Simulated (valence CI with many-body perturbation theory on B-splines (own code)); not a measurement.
**Run record, Ts94+**

Computed by configuration interaction combined with many-body perturbation theory (CI+MBPT): five valence electrons over a frozen Dirac-Fock core [Ar], radial functions for each j: 6 s, 6 p, 5 d, 5 f, 1 g, with the one-electron correlation potential Σ1 (screened to all orders), the two-electron term Σ2, the three-electron term Σ3, Breit, model QED; selected single and double excitations, second order for the rest, scaled by the run's own slope (own B-spline code, finite nucleus).

Command, and the settings that its task file holds:

```sh
python run_cv.py task.json out
```

```
atom Ts  Z=117  mass_number=294  rms_radius_fm=6.1289
core [Ar]
valence 3d5
avg = 1
basis = S
breit = 1
cap = 10000
capref = 1200
cscale = 1.1
de = 0.0
dress = 0
eps = 2e-08
extrap = 1
h = 0.27
hh = 1
l2 = 3
lcore = 6
maxit = 60
n2 = 5
natural = 1
nlev = 21
nno = [3, 3, 3, 3, 1]
nroot = 26
nsp = [3, 3, 2, 2, 0]
pt2 = 1
qed = 1
rpa = 1
s1 = 1
s2 = 1
s3 = 1
screen = 1
tol = 2e-05
whole = 1
```

It took 18 s on 1 thread of Arm Neoverse V1, on a shared host.

Log. The first blocks belong to the next ion, which gives the ionisation energy. Fields: 2J, parity (1 odd), roots, reference size, generating configurations, candidates as configurations/state functions, variational space P, stored matrix elements, Davidson steps; e2 is the range of second-order energies in hartree. The first line gives the box (bohr), its intervals, the orbitals and the steps of their self-consistent field. Window is the range of levels sought, series limit the energy at which the first omitted orbital would enter, core excitation an estimate of the first excitation out of the core, left out the lowest levels not solved, and shifts from estimates the range by which levels moved from their first estimate, all in cm⁻¹.

```
rmax 1.2 intervals 53 orbitals 40 references ['3d5', '3d4 4s', '3d4 4p'] scf 3 t 0.7
2J=0 par=0 roots 2 ref 17 generators 2 cand 1145/2051 P 570/998 nnz 0 it 0
2J=0 par=0 roots 2 ref 17 generators 4 cand 588/1070 P 1025/1868 nnz 0 it 4
   second order: generators 4 cand 133/200 e2 -0.00000 -0.00000
reference levels 556, estimated 10, window 3720495 1/cm; series limit 77290129, core excitation 4650619
2J=5 par=0 roots 3 ref 81 generators 3 cand 1365/16535 P 349/3599 nnz 3.6e+06 it 5
2J=5 par=0 roots 3 ref 81 generators 4 cand 1268/15513 P 872/9999 nnz 2.4e+07 it 7
   second order: generators 5 cand 1523/28129 e2 -0.00028 -0.00008
2J=11 par=0 roots 1 ref 35 generators 1 cand 732/8378 P 379/3510 nnz 3.4e+06 it 4
2J=11 par=0 roots 1 ref 35 generators 2 cand 1021/9551 P 876/8820 nnz 2e+07 it 5
   second order: generators 3 cand 524/4241 e2 -0.00002 -0.00002
2J=7 par=0 roots 1 ref 72 generators 1 cand 996/13667 P 267/3569 nnz 3.6e+06 it 4
2J=7 par=0 roots 1 ref 72 generators 2 cand 1303/15816 P 768/9973 nnz 2.5e+07 it 4
   second order: generators 3 cand 802/9412 e2 -0.00018 -0.00018
2J=3 par=0 roots 1 ref 67 generators 1 cand 954/10384 P 381/3568 nnz 3.2e+06 it 4
2J=3 par=0 roots 1 ref 67 generators 2 cand 1240/11856 P 945/9989 nnz 2.4e+07 it 4
   second order: generators 3 cand 676/5435 e2 -0.00004 -0.00004
2J=9 par=0 roots 1 ref 56 generators 2 cand 1302/14475 P 298/3554 nnz 3.6e+06 it 4
2J=9 par=0 roots 1 ref 56 generators 2 cand 1214/13462 P 776/10000 nnz 2.6e+07 it 5
   second order: generators 3 cand 736/7016 e2 -0.00007 -0.00007
left out: unestimated 7785077, estimated 4196487, shifts from estimates 0 to 0
operators 1.0
```

The Davidson iterations converged. The settings are bad on purpose, so the numbers may not be properties of the ion.

No measured spectrum was set against this ion. As an estimate, large intervals hold to a few tenths of a per cent, small ones and those within an open d or f shell to about a per cent. The list stops below the first excitations out of the core. Only levels of the ground parity were solved; by the run's estimate the other parity begins above the list, which can be wrong where configurations are misplaced. The start configuration was taken from a lighter ion of the sequence.

```yaml
Valence_energy: -2895.374 hartree
Ionisation_energy: 14853 eV
Reference_configurations_for_the_orbitals: 3d5, 3d4 4s, 3d4 4p
Radial_orbitals: 40
Box_radius: 1.206 bohr
Largest_variational_space: 10000
Lowest_levels: (3d3/2^4 3d5/2) J=5/2 0.0 cm⁻¹
```

Levels are named by their leading jj configuration (3d3/2^4 stands for four electrons in 3d with j = 3/2), which in mixed levels can hold well under half, so a name can repeat and another be missing.
